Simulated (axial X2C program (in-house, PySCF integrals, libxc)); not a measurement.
## Potential curves of McO, two-component

All values were computed with an in-house all-electron X2C program for linear molecules (integrals from PySCF). Two-component (2c) means X2C with spin–orbit coupling and atomic mean-field two-electron Coulomb and Gaunt terms. Basis: Mc dyall-cv3z [14s16p11d8f1g], O dyall-av3z [7s6p3d2f] (cores contracted in-house); Gaussian nuclei, density fitting, unrestricted open shells. Masses: Mc 290 u (mass number), O 15.995 u.

State: Ω = 1/2 (⟨Sz⟩ = -0.41, ⟨Lz⟩ = 0.91 at PBE0). Energies in eV from the fragments at the same level (Mc + O). Fits are polynomials in 1 − R0/R over 0.85 to 1.23 times the lowest point R0.

| R (Å) | PBE0 | HF |
| --- | --- | --- |
| 1.8464 | -1.0165 | 1.7081 |
| 1.9275 | -1.6215 | 0.8958 |
| 1.9897 | -1.9190 | 0.4454 |
| 2.0812 | -2.1776 | -0.0097 |
| 2.1498 | -2.2793 | -0.2257 |
| 2.2184 | -2.3321 | -0.3600 |
| 2.2870 | -2.3484 | -0.4310 |
| 2.3670 | -2.3287 | -0.4527 |
| 2.4471 | -2.2745 | -0.4257 |
| 2.5500 | -2.1662 | -0.3412 |
| 2.6758 | -1.9950 | -0.1900 |
| 2.8587 | -1.7099 | 0.0739 |

One determinant describes the state; a PBE0 search over occupations chose it and may have missed a lower one. Dissociation energies refer to the lowest single-determinant-based atoms at the same level and basis. Density functionals use the spin component along the axis (collinear). In 2c an atomic determinant is not the ground J level, so De misses part of the atomic spin–orbit lowering. This holds for PBE0. Other states lie close and PBE0, whose exact exchange favours high spin, may order them wrongly; the determinant shown need not be the ground state. The nearest other 2c determinant of the search, Ω = 3/2, lies 0.38 eV up at the distance of the search. The functionals have no current-density term, which raises determinants with orbital currents, atoms included. The determinant is spin-polarised beyond a pure state at some levels (its spin-free form has ⟨S²⟩ too high), which makes Re and μ there less reliable.

Question: What are Re, ωe and De at the PBE0 level?

Answer: At PBE0, 2c: Re = 2.287 Å, ωe ≈ 342 cm⁻¹, De = 2.35 eV to Mc + O; Be follows as 0.213 cm⁻¹.

Question: What are Re, ωe and De at the HF level?

Answer: At HF, 2c: Re = 2.359 Å, ωe ≈ 374 cm⁻¹, De = 0.45 eV to Mc + O; Be follows as 0.2 cm⁻¹.

Of two timed runs behind this (inputs of 2 atoms), the shorter took 22 s of wall time and the longer 23 s, on one thread of Intel Xeon at 2.3 GHz. The hosts were shared, so the times are rough.
